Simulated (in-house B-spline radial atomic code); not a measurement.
RPA and G0W0 for Ds3+, [Rn] 5f14 6d5 7s2, highest spin, as one setting changes: the radius of a hard wall (bohr). Start: Hartree-Fock. A dash marks a level of low quasi-particle weight. Computed with an all-electron radial atomic-structure program (B-spline basis): all electrons, scalar-relativistic (spin-free one-electron X2C), finite nucleus, each spin shell either full or empty, empty states to l = 9 with an (l + 1/2)⁻⁴ tail; G0W0 by contour deformation at full frequency.

The configuration is carried over from the isoelectronic series.

Without the two-electron picture change, the correlation of inner shells comes somewhat too large for so heavy an element.

| radius of a hard wall (bohr) | mean-field level (eV) | G0W0 level (eV) | RPA correlation (Eh) |
| --- | --- | --- | --- |
| 3 | -23.237 | 7s down -26.284 | -9.9931 |
| 3.5 | ? | ? | ? |
| 4 | -35.17 | 7s down -37.65 | -9.95 |
| 5 | -36.99 | 7s down -39.25 | -9.9365 |
| 6 | ? | ? | ? |
| 8 | -37.26 | 7s down -39.44 | -9.9283 |
| 12 | -37.26 | 7s down -39.44 | -9.9255 |

Task: What belongs in the row for 3.5?

Result: mean-field level (eV): -31.82; G0W0 level (eV): 7s down -34.51; RPA correlation (Eh): -9.9646.

Task: What belongs in the row for 6?

Result: mean-field level (eV): -37.23; G0W0 level (eV): 7s down -39.43; RPA correlation (Eh): -9.9317.

Cost: 7 timed runs behind this took 19 to 26 s of wall time each (median 22 s), on one thread (processor not recorded).
